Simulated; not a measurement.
The numbers below are computed, except where a source is named.
All-electron atom: the gallium ion Ga24+ in 1s1 2s2 2p3 3p1 (not the ground configuration). Level of theory: scalar-relativistic Kohn-Sham, LDA (Slater exchange, Perdew-Wang correlation), spin-polarised, spherical densities, finite nucleus; open shells are filled with parallel spins first; Fermi nuclear charge, rms radius 3.9973 fm (a radial shooting solver on a logarithmic mesh with Libxc functionals).

Radial electron density D(r) = 4 pi r^2 rho(r):

| r (bohr) | D(r) (e/bohr) | spin D(r) |
|---|---|---|
| 0.002015 | 0.6037 | 0.494 |
| 0.002254 | 0.7398 | 0.606 |
| 0.002501 | 0.8922 | 0.730 |
| 0.002797 | 1.089 | 0.892 |
| 0.003104 | 1.309 | 1.07 |
| 0.003472 | 1.591 | 1.30 |
| 0.003852 | 1.903 | 1.56 |
| 0.004309 | 2.301 | 1.89 |
| 0.004781 | 2.736 | 2.24 |
| 0.005348 | 3.284 | 2.69 |
| 0.005934 | 3.878 | 3.18 |
| 0.006637 | 4.616 | 3.79 |
| 0.007423 | 5.467 | 4.49 |
| 0.008237 | 6.364 | 5.23 |
| 0.009213 | 7.448 | 6.13 |
| 0.01022 | 8.564 | 7.06 |
| 0.01143 | 9.876 | 8.15 |
| 0.01269 | 11.19 | 9.25 |
| 0.01419 | 12.67 | 10.5 |
| 0.01575 | 14.08 | 11.7 |
| 0.01761 | 15.59 | 13.0 |
| 0.01954 | 16.94 | 14.2 |
| 0.02186 | 18.25 | 15.4 |
| 0.02426 | 19.29 | 16.4 |
| 0.02713 | 20.12 | 17.3 |
| 0.03035 | 20.60 | 18.0 |
| 0.03367 | 20.69 | 18.3 |
| 0.03766 | 20.40 | 18.4 |
| 0.04179 | 19.82 | 18.3 |
| 0.04674 | 18.95 | 18.0 |
| 0.05186 | 18.07 | 17.6 |
| 0.05801 | 17.25 | 17.1 |
| 0.06437 | 16.80 | 16.8 |
| 0.072 | 16.89 | 16.7 |
| 0.07989 | 17.63 | 16.8 |
| 0.08936 | 19.16 | 17.2 |
| 0.09995 | 21.29 | 17.7 |
| 0.1109 | 23.52 | 18.2 |
| 0.124 | 25.74 | 18.3 |
| 0.1376 | 27.14 | 18.0 |
| 0.154 | 27.48 | 17.0 |
| 0.1708 | 26.45 | 15.4 |
| 0.1911 | 23.92 | 13.2 |
| 0.212 | 20.52 | 10.8 |
| 0.2371 | 16.32 | 8.31 |
| 0.2631 | 12.50 | 6.36 |
| 0.2943 | 9.023 | 4.84 |
| 0.3266 | 6.641 | 3.99 |
| 0.3653 | 4.963 | 3.51 |
| 0.4086 | 3.934 | 3.24 |
| 0.4533 | 3.257 | 2.95 |
| 0.5071 | 2.587 | 2.48 |
| 0.5626 | 1.943 | 1.91 |
| 0.6293 | 1.274 | 1.27 |
| 0.6983 | 0.7578 | 0.756 |
| 0.781 | 0.3701 | 0.370 |
| 0.8667 | 0.1619 | 0.162 |
| 0.9694 | 0.05489 | 0.0549 |
| 1.076 | 0.01653 | 0.0165 |
| 1.203 | 0.003598 | 0.00360 |
| 1.335 | 0.0006882 | 0.000688 |

D(r) has 2 maxima, at r = 0.0329, 0.149 bohr, and minima at 0.0670 bohr, inside which lie 1.05 electrons.

The run behind this needed 0.06 s of wall time on one thread (processor not recorded).
